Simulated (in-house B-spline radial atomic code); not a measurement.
# RPA and G0W0 on LDA exchange-only: Rf V (Rf4+)

Configuration [Rn] 5f14, mean-field start LDA exchange-only. Computed with a B-spline radial code for spherical atoms: all electrons, scalar-relativistic (spin-free one-electron X2C), finite nucleus, each spin shell either full or empty, empty states to l = 9 with an (l + 1/2)⁻⁴ tail; G0W0 by contour deformation at full frequency.

Without the two-electron picture change, the correlation of inner shells comes somewhat too large for so heavy an element.

Command:
```bash
python run_gw.py task.json out
```
Settings (radii: box in bohr, nucleus in fm):
```
Z                        104
electrons                100
configuration            [Rn] 5f14
hamiltonian              x2c
method                   lda,
lmax                     9
rms_radius               5.95324
spin_polarised           False
box_radius               11.96
intervals                67
```

Time taken, with all properties: 4.7 s on 1 thread of Intel(R) Xeon(R) 6975P-C, with other jobs on the host.

Energies (hartree):

```
                                     term         value
                         mean-field total  -38493.41134
Hartree-Fock functional on these orbitals  -38514.06676
                      direct second order       -11.377
                    second-order exchange        2.7227
                         SOSEX correction        2.5467
```

(1) What is the RPA correlation energy, and what remains with SOSEX?

Quasi-particle levels (eV):

| level | occupied | mean field | Σx - vxc | Σc | QP weight | G0W0 |
| --- | --- | --- | --- | --- | --- | --- |
| 5f | yes | -54.33 | -13.21 | ? | ? | ? |
| 6p | yes | -70.69 | -9.78 | -0.34 | 0.897 | -80.82 |
| 7s | no | -34.92 | 4.59 | -1.70 | 0.979 | -32.03 |

G0W0 = mean field + (Σx - vxc) + Σc, with Σc (partial-wave tail included) taken at the quasi-particle energy. Only the outer levels were computed. Levels of low weight are left out.

(2) Where does G0W0 put 5f?

Results:

(1) RPA gives -9.8676 hartree (-2.69 eV per electron); RPA + SOSEX gives -7.3209, and the second-order doubles -8.6544 hartree (no singles). RPA lacks exchange-type terms and so overcorrelates at short range.

(2) At -65.91 eV, with Σc = 1.64 eV and a quasi-particle weight of 0.922. The tabulated removal energy is 64 ± 1.9 eV (NIST, tabulated theory); the calculation leaves out spin-orbit coupling, Breit and QED terms, and what these don't explain is the method's own error.
